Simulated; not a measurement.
Basis-set series for CHBBrNO (`N=C1OB1Br`). Charge 0, multiplicity 1. All single points use the PBE0-D4/def2-TZVP geometry. It is one conformer, not always the lowest.

Cartesian coordinates in Å:
```
N 0.342 -0.210 1.646
C 0.036 -0.035 0.463
O -1.225 0.493 -0.045
B -0.302 0.164 -0.969
Br -0.133 0.178 -2.827
H 1.282 -0.590 1.731
```

```csv
functional,basis,functions,energy (Eh),HOMO (eV),LUMO (eV)
PBE0-D4,def2-SVP,93,-2766.72986,-7.80,-1.53
PBE0-D4,def2-TZVPP,186,-2767.26288,-7.95,-1.74
ωB97M-V,def2-SVP,93,-2767.04401,-10.05,0.74
ωB97M-V,def2-TZVPP,186,-2767.58128,-10.22,0.46
```

**Question.** Give the rows for def2-QZVPP. (An estimate is asked.)

**Answer.** Computed: 
```
functional       basis  functions  energy (Eh)  HOMO (eV)  LUMO (eV)
   PBE0-D4  def2-QZVPP        347  -2767.32580      -7.99      -1.80
   ωB97M-V  def2-QZVPP        347  -2767.64128     -10.26       0.39
```

Positive LUMOs are unbound and depend on the basis. Scalar relativity is left out up to krypton.

Wall-clock times of runs on this molecule (6 atoms): PBE0-D4/def2-SVP single point, 1.6 s; PBE0-D4/def2-TZVP vibrational analysis, 2.1 min. They ran on 2 threads of Arm Neoverse V1. The hosts were shared, and the program was a development build.
